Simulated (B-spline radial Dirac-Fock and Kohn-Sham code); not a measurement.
# Scattering functions of Ds⁸⁵⁺

System: darmstadtium as Ds⁸⁵⁺, configuration 1s2 2s2 2p6 3s2 3p6 3d7 (predicted ground configuration).

Input file task.json (cfg lists n, l and occupation; rrms is the nuclear radius in fm):

```json
{"items": [{
  "Z": 110,
  "q": 85,
  "cfg": [[1, 0, 2], [2, 0, 2], [2, 1, 6], [3, 0, 2], [3, 1, 6], [3, 2, 7]],
  "A": 282,
  "rrms": 6.0522,
  "do": ["scatter"],
  "s": [0.0, 0.05, 0.1, 0.15, 0.2, 0.25, 0.3, 0.35, 0.4, 0.45, 0.5, 0.6, 0.7, 0.8, 0.9, 1.0, 1.1, 1.2, 1.4, 1.6, 1.8, 2.0, 2.5, 3.0, 3.5, 4.0, 5.0, 6.0],
  "pz": [0, 0.1, 0.2, 0.3, 0.4, 0.5, 0.6, 0.8, 1.0, 1.2, 1.4, 1.6, 1.8, 2.0, 2.5, 3.0, 4.0, 5.0, 7.0, 10.0, 15.0, 20.0, 30.0, 40.0, 60.0, 100.0],
  "hv_scatter": [1000, 2000, 5000, 8047.8, 10000, 20000, 200000, 500000]
}]}
```

Command: `python xray_run.py task.json out`

Method: configuration-average Dirac-Fock orbitals. Computed with a radial B-spline solver. f₀ is the Fourier transform of the spherical electron density, S the Waller-Hartree incoherent function, and s = sin θ/λ. The electron scattering factor follows from the Mott-Bethe formula f_e = 0.023934 Å⁻¹·(Z − f₀)/s².

| s (Å⁻¹) | f₀ | S | f_e (Å) |
| --- | --- | --- | --- |
| 0 | 25.000 | 0.000 | – |
| 0.05 | 24.996 | 0.004 | 813.796 |
| 0.1 | 24.983 | 0.015 | 203.479 |
| 0.15 | 24.963 | 0.034 | 90.457 |
| 0.2 | 24.934 | 0.061 | 50.899 |
| 0.25 | 24.897 | 0.094 | 32.590 |
| 0.3 | 24.852 | 0.136 | 22.644 |
| 0.35 | 24.799 | 0.184 | 16.647 |
| 0.4 | 24.738 | 0.240 | 12.754 |
| 0.45 | 24.669 | 0.303 | 10.086 |
| 0.5 | 24.592 | 0.373 | 8.177 |
| 0.6 | 24.415 | 0.534 | 5.690 |
| 0.7 | 24.209 | 0.720 | 4.190 |
| 0.8 | 23.974 | 0.932 | 3.217 |
| 0.9 | 23.711 | 1.167 | 2.550 |
| 1 | 23.423 | 1.423 | 2.072 |
| 1.1 | 23.110 | 1.700 | 1.719 |
| 1.2 | 22.774 | 1.994 | 1.450 |
| 1.4 | 22.040 | 2.630 | 1.074 |
| 1.6 | 21.235 | 3.315 | 0.830 |
| 1.8 | 20.375 | 4.036 | 0.662 |
| 2 | 19.474 | 4.777 | 0.542 |
| 2.5 | 17.140 | 6.645 | 0.356 |
| 3 | 14.851 | 8.428 | 0.253 |
| 3.5 | 12.760 | 10.052 | 0.190 |
| 4 | 10.960 | 11.496 | 0.148 |
| 5 | 8.316 | 13.886 | 0.097 |
| 6 | 6.739 | 15.741 | 0.069 |

f₀ starts at the number of electrons, 25, and has fallen to half at s ≈ 3.57 Å⁻¹. The sum of ⟨r²⟩ over the electrons is 0.2241 bohr². For an ion f_e diverges as s goes to zero, because of the net charge.
